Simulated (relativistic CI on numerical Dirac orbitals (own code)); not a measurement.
**Inner-shell lines of Pd¹⁴⁺**

Computed by Dirac-Coulomb-Breit CI, orbitals from a KLI potential per configuration, QED by a radiative potential, unscaled Slater integrals (own radial code, finite nucleus).

Configuration list (outside the closed core [Ne] 3s2 3d10): 3p6 4s2 4p2, 3p5 4s2 4p2 4d, 3p5 4s2 4p2 5s, 3p5 4s2 4p2 5d, 3p5 4s 4p3 5s, 3p6 4s 4p3. Levels of other configurations are missing.

The table holds the strongest lines. The upper levels have an inner-shell vacancy. Auger decay, open to those above the ionisation limit, is not computed, and radiative decays to configurations outside the model are missing too. Absolute energies can be off by a few tenths of a per cent, and with unscaled integrals term splittings come out 10 to 25 % too wide, so close lines can change order. LS names give the leading component, which can be well under half, for lower levels too. Brackets number the levels in order of energy.

| λ (Å) | Upper | Lower | A (s⁻¹) | gA (s⁻¹) |
| --- | --- | --- | --- | --- |
| 21.1264 | 3p5 4s2 4p2 4d 3F°_3 [73] | 3p6 4s2 4p2 1D_2 [4] | 7.02e+11 | 4.92e+12 |
| 21.0957 | 3p5 4s2 4p2 4d 3D°_2 [44] | 3p6 4s2 4p2 3P_1 [2] | 2.03e+12 | 1.01e+13 |
| 21.0842 | 3p5 4s2 4p2 4d 3S°_1 [47] | 3p6 4s2 4p2 3P_1 [2] | 9.13e+11 | 2.74e+12 |
| 21.0733 | 3p5 4s2 4p2 4d 3D°_2 [78] | 3p6 4s2 4p2 1D_2 [4] | 8.69e+11 | 4.35e+12 |
| 21.0696 | 3p5 4s2 4p2 4d 3P°_2 [52] | 3p6 4s2 4p2 3P_2 [3] | 1.73e+12 | 8.66e+12 |
| 21.0657 | 3p5 4s2 4p2 4d 3D°_1 [28] | 3p6 4s2 4p2 3P_0 [1] | 1.13e+12 | 3.38e+12 |
| 21.0648 | 3p5 4s2 4p2 4d 3D°_3 [53] | 3p6 4s2 4p2 3P_2 [3] | 1.89e+12 | 1.32e+13 |
| 21.0633 | 3p5 4s2 4p2 4d 3F°_3 [80] | 3p6 4s2 4p2 1D_2 [4] | 6.99e+11 | 4.89e+12 |
| 21.0449 | 3p5 4s2 4p2 4d 1F°_3 [82] | 3p6 4s2 4p2 1D_2 [4] | 4.43e+11 | 3.10e+12 |
| 21.038 | 3p5 4s2 4p2 4d 1P°_1 [97] | 3p6 4s2 4p2 1S_0 [5] | 1.08e+12 | 3.25e+12 |
| 21.0235 | 3p5 4s2 4p2 4d 3F°_3 [83] | 3p6 4s2 4p2 1D_2 [4] | 3.38e+11 | 2.37e+12 |
| 21.004 | 3p5 4s2 4p2 4d 3D°_3 [85] | 3p6 4s2 4p2 1D_2 [4] | 6.16e+11 | 4.31e+12 |
| 20.9568 | 3p5 4s2 4p2 4d 3S°_1 [65] | 3p6 4s2 4p2 3P_2 [3] | 1.84e+12 | 5.52e+12 |
| 20.9249 | 3p5 4s2 4p2 4d 3D°_1 [107] | 3p6 4s2 4p2 1S_0 [5] | 7.99e+11 | 2.40e+12 |
| 20.9183 | 3p5 4s2 4p2 4d 3P°_2 [89] | 3p6 4s2 4p2 1D_2 [4] | 5.31e+11 | 2.66e+12 |
| 20.8976 | 3p5 4s2 4p2 4d 3P°_1 [92] | 3p6 4s2 4p2 1D_2 [4] | 1.08e+12 | 3.25e+12 |
| 20.6191 | 3p5 4s2 4p2 4d 3D°_2 [114] | 3p6 4s2 4p2 1D_2 [4] | 5.06e+11 | 2.53e+12 |
| 20.4668 | 3p5 4s2 4p2 4d 3D°_3 [110] | 3p6 4s2 4p2 3P_2 [3] | 3.47e+11 | 2.43e+12 |
| 20.1527 | 3p5 4s2 4p2 4d 3D°_2 [132] | 3p6 4s2 4p2 3P_2 [3] | 5.57e+11 | 2.79e+12 |
| 20.1381 | 3p5 4s2 4p2 4d 3D°_3 [147] | 3p6 4s2 4p2 1D_2 [4] | 3.58e+11 | 2.50e+12 |
| 20.136 | 3p5 4s2 4p2 4d 3D°_3 [135] | 3p6 4s2 4p2 3P_2 [3] | 6.18e+11 | 4.33e+12 |
| 19.9783 | 3p5 4s2 4p2 4d 5P°_1 [144] | 3p6 4s2 4p2 3P_2 [3] | 1.00e+12 | 3.01e+12 |
| 17.4867 | 3p5 4s2 4p2 5d 3D°_1 [232] | 3p6 4s2 4p2 3P_0 [1] | 1.51e+12 | 4.52e+12 |
| 17.4832 | 3p5 4s2 4p2 5d 3D°_2 [262] | 3p6 4s2 4p2 3P_1 [2] | 6.96e+11 | 3.48e+12 |
| 17.4782 | 3p5 4s2 4p2 5d 1F°_3 [282] | 3p6 4s2 4p2 3P_2 [3] | 4.06e+11 | 2.85e+12 |
| 17.4761 | 3p5 4s2 4p2 5d 3P°_1 [264] | 3p6 4s2 4p2 3P_1 [2] | 1.00e+12 | 3.00e+12 |
| 17.471 | 3p5 4s2 4p2 5d 3D°_3 [287] | 3p6 4s2 4p2 3P_2 [3] | 5.38e+11 | 3.77e+12 |
| 17.4705 | 3p5 4s2 4p2 5d 3P°_2 [288] | 3p6 4s2 4p2 3P_2 [3] | 9.52e+11 | 4.76e+12 |
| 17.4689 | 3p5 4s2 4p2 5d 3P°_1 [291] | 3p6 4s2 4p2 3P_2 [3] | 1.42e+12 | 4.26e+12 |
| 17.4616 | 3p5 4s2 4p2 5d 3P°_2 [332] | 3p6 4s2 4p2 1D_2 [4] | 9.53e+11 | 4.77e+12 |
| 17.4582 | 3p5 4s2 4p2 5d 1F°_3 [333] | 3p6 4s2 4p2 1D_2 [4] | 9.03e+11 | 6.32e+12 |
| 17.4385 | 3p5 4s2 4p2 5d 1P°_1 [343] | 3p6 4s2 4p2 1D_2 [4] | 1.27e+12 | 3.80e+12 |
| 17.4339 | 3p5 4s2 4p2 5d 3D°_1 [369] | 3p6 4s2 4p2 1S_0 [5] | 9.14e+11 | 2.74e+12 |
| 16.8014 | 3p5 4s2 4p2 5d 3D°_2 [418] | 3p6 4s2 4p2 3P_2 [3] | 4.82e+11 | 2.41e+12 |
| 16.7929 | 3p5 4s2 4p2 5d 3P°_2 [448] | 3p6 4s2 4p2 1D_2 [4] | 5.56e+11 | 2.78e+12 |

Cost: the run behind this took 0.88 s on one thread (processor not recorded).
